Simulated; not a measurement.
Input (BLYP/def2-TZVPD):

Input:
```yaml
crystal:
  periodic: [false, false, false]
  atoms:
    - {symbol: Sn, position_ang: [-0.03671029, 0.03918510, -0.01708420]}
    - {symbol: H, position_ang: [0.48868748, -1.34950674, -1.04798386]}
    - {symbol: H, position_ang: [-0.31208782, -1.02448347, 1.41819917]}
    - {symbol: H, position_ang: [1.65891466, 0.41473540, 0.48399458]}
basis:
  gaussian:
    orbitals: def2-TZVPD
hamiltonian:
  xc: {name: BLYP}
total_charge: -1
output: {forces: true}
```

Output:

```
WARN dft: RAYON_NUM_THREADS=1 ignored (pool sized by the plan → 1); use --threads N
Functional definition: BLYP
integrals: 0.02 GiB planned
557 factors; their error is unknown
mean field: 0.16 GiB planned
mean field evaluation 1: about -5877.9748 eV, gradient 2.0e1 eV
mean field evaluation 2: about -5877.5619 eV, gradient 2.4e1 eV
mean field evaluation 4: about -5878.9658 eV, gradient 3.9e-1 eV
mean field evaluation 8: about -5878.9609 eV, gradient 7.4e-2 eV
mean field evaluation 16: about -5878.9609 eV, gradient 1.8e-5 eV
mean field -5878.96094891 eV, -216.0478299697 hartree, gradient 1.8e-5 eV, S^2 0.000000; 0 other end points of the search recorded, 0 dependent functions left out
the calculation of the forces begins
reference -5878.96122739 eV, -216.0478402037 hartree; 13, 13 occupied and 70, 70 virtual orbitals, 557 factors
Total energy: -5878.96122739 eV, -216.0478402037 hartree
Atom 0 at    -0.036710     0.039185    -0.017084 Å, force    -0.216404     0.231018    -0.100739 eV/Å
Atom 1 at     0.488687    -1.349507    -1.047984 Å, force     0.060640    -0.142014    -0.090846 eV/Å
Atom 2 at    -0.312088    -1.024483     1.418199 Å, force    -0.014122    -0.111691     0.139412 eV/Å
Atom 3 at     1.658915     0.414735     0.483995 Å, force     0.169887     0.022687     0.052173 eV/Å
Dipole moment:    -0.215852     0.230408    -0.100458 e Å
```
